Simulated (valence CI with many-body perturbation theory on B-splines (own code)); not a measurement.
The numbers below are computed, except where a source is named.
# Fm²⁷⁺: magnetic and hyperfine properties of the levels

Method: configuration interaction combined with many-body perturbation theory (CI+MBPT): five valence electrons over a frozen Dirac-Fock core [Xe] 4f14, a basis of 7 s, 7 p, 8 d, 6 f, 4 g, 1 h functions for each j, with the one-electron correlation potential Σ1 (screened to all orders), the two-electron term Σ2, the three-electron term Σ3, Breit, model QED; selected single and double excitations, second order for the rest (own B-spline code, finite nucleus).

No measured spectrum was set against this ion. As an estimate, large intervals hold to a few tenths of a per cent, small ones and those within an open d or f shell to about a per cent. Only levels of the ground parity were solved; by the run's estimate the other parity begins above the list, which can be wrong where configurations are misplaced.

A/g_I is the dipole constant over the nuclear g factor μ/I (μ in nuclear magnetons, uniformly magnetised nucleus), B/Q the quadrupole constant per barn. Both hold the static response of the core; the bare values leave it out. Large factors of s and p1/2 electrons are usually good to 5 to 10 %; those of open d and f shells near neutrality can be off by tens of per cent, and small factors of p3/2, d and f electrons come from cancelling terms and can be off by a factor of two or in sign, in half-filled shells by more. B is blank for J = 1/2, where it vanishes, and for nearly pure S terms. Energies count from the lowest level.

Levels are named by their leading jj configuration (3d3/2^4 stands for four electrons in 3d with j = 3/2), which in mixed levels can hold well under half, so a name can repeat and another be missing. Letters in brackets count levels of one name in rising energy.

```
                      Level  E (cm⁻¹)      g  A/g_I (MHz)  A/g_I bare  B/Q (MHz/b)  B/Q bare
      (5d3/2^4 5d5/2) J=5/2         0  1.286         4190        6560        14400     12700
(5d3/2^3 5d5/2^2) J=5/2 [a]    120550  1.344         1130        3570         4890      4210
(5d3/2^3 5d5/2^2) J=7/2 [a]    145200  1.173         6290        7660        18300     16700
(5d3/2^3 5d5/2^2) J=3/2 [a]    148150  1.157         8560       10200        13700     12500
   (5d3/2^3 5d5/2^2) J=11/2    151290  1.107         9200       10300        -2610     -2860
    (5d3/2^3 5d5/2^2) J=9/2    159790  1.140         7850        9140        16900     15300
(5d3/2^3 5d5/2^2) J=5/2 [b]    166260  1.131         8330        9600         -953      -757
    (5d3/2^3 5d5/2^2) J=1/2    172740  1.767       -10900       -5680                       
(5d3/2^3 5d5/2^2) J=7/2 [b]    175430  1.071        10500       11500       -20000    -18200
(5d3/2^3 5d5/2^2) J=3/2 [b]    209470  0.798        19000       18300       -18300    -16700
(5d3/2^2 5d5/2^3) J=5/2 [a]    264190  1.322          474        2490          859       783
(5d3/2^2 5d5/2^3) J=7/2 [a]    282130  1.217         4970        6620         -593      -545
   (5d3/2^2 5d5/2^3) J=11/2    286240  1.096         9080       10100          221       216
(5d3/2^2 5d5/2^3) J=9/2 [a]    288860  1.149         7340        8620        -1680     -1540
(5d3/2^2 5d5/2^3) J=1/2 [a]    294940  0.465        32000       29900                       
   (5d3/2^2 5d5/2^3) J=13/2    299330  1.074         9980       10900        -28.6     -4.68
(5d3/2^2 5d5/2^3) J=3/2 [a]    300390  1.173         6920        8410         86.3      19.5
(5d3/2^2 5d5/2^3) J=5/2 [b]    301940  1.020        11700       12300        -1850     -1610
(5d3/2^2 5d5/2^3) J=9/2 [b]    315630  1.111         8700        9780          535       500
(5d3/2^2 5d5/2^3) J=7/2 [b]    319010  0.990        13000       13400         -582      -492
(5d3/2^2 5d5/2^3) J=5/2 [c]    321260  1.055        10500       11300         1490      1280
(5d3/2^2 5d5/2^3) J=3/2 [b]    322570  0.865        17000       16800         1390      1320
(5d3/2^2 5d5/2^3) J=1/2 [b]    334160  1.763       -12800       -8010                       
(5d3/2^2 5d5/2^3) J=7/2 [c]    336690  1.038        11400       12100          407       345
(5d3/2^2 5d5/2^3) J=9/2 [c]    353460  1.107         8840        9900         4660      4360
(5d3/2^2 5d5/2^3) J=3/2 [c]    380250  1.188         6160        7700        -3780     -3480
(5d3/2^2 5d5/2^3) J=5/2 [d]    389190  1.191         6110        7670         3400      3190
  (5d3/2 5d5/2^4) J=5/2 [a]    430070  1.241         2830        4330        -5870     -5150
  (5d3/2 5d5/2^4) J=7/2 [a]    448860  1.190         5960        7460       -20100    -18300
  (5d3/2 5d5/2^4) J=3/2 [a]    453690  1.005        10900       11100       -14300    -13000
     (5d3/2 5d5/2^4) J=11/2    455320  1.077         9670       10500         2380      2670
      (5d3/2 5d5/2^4) J=9/2    466840  1.120         8190        9270       -20300    -18400
  (5d3/2 5d5/2^4) J=5/2 [b]    475470  1.114         8420        9480         2970      2670
  (5d3/2 5d5/2^4) J=7/2 [b]    481520  1.019        11500       12000        22600     20600
      (5d3/2 5d5/2^4) J=1/2    493840  1.332        -4650       -3630                       
  (5d3/2 5d5/2^4) J=3/2 [b]    527740  0.862        18100       18100        21300     19500
            (5d5/2^5) J=5/2    612880  1.160         6140        7300       -19400    -17400
```

Time and hardware: the run behind this needed 5.7 min (wall time) on one thread of Arm Neoverse V1. The host was shared, so the time is rough.
